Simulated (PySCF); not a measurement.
Compound: 3-cyanobenzaldehyde, C8H5NO.
Bonds: N1–C2 (triple), C2–C3, C3–C4 (aromatic), C4–C5 (aromatic), C5–C6 (aromatic), C6–C7 (aromatic), C7–C8, C8–O9 (double), C7–C10 (aromatic), C3–C10 (aromatic). Hydrogens: H11 on C4; H12 on C5; H13 on C6; H14 on C8; H15 on C10.

The calculation used PBE0-D3(BJ)/def2-SVP geometry optimisation, gas phase (PySCF).

Q: Give the optimised bond lengths and angles.

A: 
```tsv
bond	length (Å)
N1≡C2	1.159
C2–C3	1.433
C3–C4	1.407
C4–C5	1.390
C5–C6	1.393
C6–C7	1.397
C7–C8	1.484
C8=O9	1.203
C7–C10	1.397
C3–C10	1.397
C4–H11	1.092
C5–H12	1.092
C6–H13	1.094
C8–H14	1.120
C10–H15	1.092
```

A selection of angles:
```tsv
angle	degrees
N1–C2–C3	179.7
C2–C3–C4	119.8
C2–C3–C10	120.2
C4–C3–C10	120.0
C3–C4–C5	120.2
C4–C5–C6	119.8
C5–C6–C7	120.3
C6–C7–C8	120.3
C6–C7–C10	120.2
C8–C7–C10	119.5
C7–C8–O9	124.2
C3–C10–C7	119.6
```

Dihedral angles: C6–C7–C8–O9 180° (antiperiplanar).

The 10 heavy atoms lie in one plane (0.000 Å rms). The 8 C–C bonds span 1.390 Å (C4–C5, aromatic) to 1.484 Å (C7–C8, drawn single), a spread of 0.094 Å. The 6-membered ring C3–C4–C5–C6–C7–C10 has internal angles of 119.6° to 120.3°; it is planar, 0.00 Å rms from its mean plane, widest ring torsion 0°. Of the pairs four or more bonds apart, O9···H15 is among the closest relative to their van der Waals radii: 2.55 Å, 94 % of the sum of Bondi's values.

Point group: Cs (tolerance 0.08 Å). Whether it is a minimum is left open (no frequencies). The numbers are those of one conformer.

The PBE0-D3(BJ)/def2-SVP geometry optimisation behind this (15 atoms in its input) needed 1.8 min on one thread of Arm Neoverse N1, with a peak memory of 0.78 GiB. The host was shared with other jobs, which can slow a run.
